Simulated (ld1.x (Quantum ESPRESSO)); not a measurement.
## Ag (Z = 47): TM semilocal pseudisation with PBE, scalar-relativistic reference atom.

ld1.x (Quantum ESPRESSO) 7.5 input, shortened:

```
&input
   title='Ag', zed=47., rel=1, dft='PBE', iswitch=3,
   config='[Kr] 4d10 4f-2 5s1 5p0'
 /
 &inputp
   pseudotype=1, tm=.true., lloc=2,
   nlcc=.false.
 /
4
5S  1  0   1.00   0.00  1.85  1.85  0.0
4P  2  1   6.00   0.00  1.00  1.00  0.0
4F  4  3  -2.00   0.35  2.05  2.05  0.0
4D  3  2  10.00   0.00  2.05  2.05  0.0
 &test
   configts(1)='4p6 4d10 5s1 5p0'
 /
```

All-electron outer shells of the reference configuration (PBE, scalar-relativistic, ld1.x):

```
shell  level (eV)  outermost node (bohr)  outermost maximum (bohr)
   3d     -358.48                      –                      0.27
   4s      -95.05                   0.44                      0.82
   4p      -58.57                   0.44                      0.87
   4d       -7.44                   0.43                      1.04
   5s       -4.40                   1.11                      2.49
   5p       -0.74                   1.25                      3.86
```

Question: Estimate the cutoffs (Ry, on a coarse ladder) from which the occupation-weighted sum of valence levels, in a spherical-Bessel basis at the reference potential, stays within 10 and 1 mRy of its value at 400 Ry.

Answer: 160 Ry and 200 Ry.

Question: Which valence shell sets the plane-wave cutoff?

Answer: 4p: its level needs 160 Ry to come within 1 mRy, against 50 Ry for 4d.

Question: Tests: 4p6 4d10 5s0 5p0; 4p6 4d9 5s0 5p0; 4p6 4d8 5s0 5p0; 4p6 4d7 5s0 5p0; 4p6 4d9 5s1 5p0; 4p6 4d9 5s2 5p0; 4p6 4d10 5s0.5 5p0. Which has the largest error in its energy relative to the reference configuration, and how large is it?

Answer: 4p6 4d7 5s0 5p0, with -63 meV (all-electron minus pseudo) on +117.78 eV.

The calculation behind this took 5.9 s of wall time on one thread (processor not recorded).
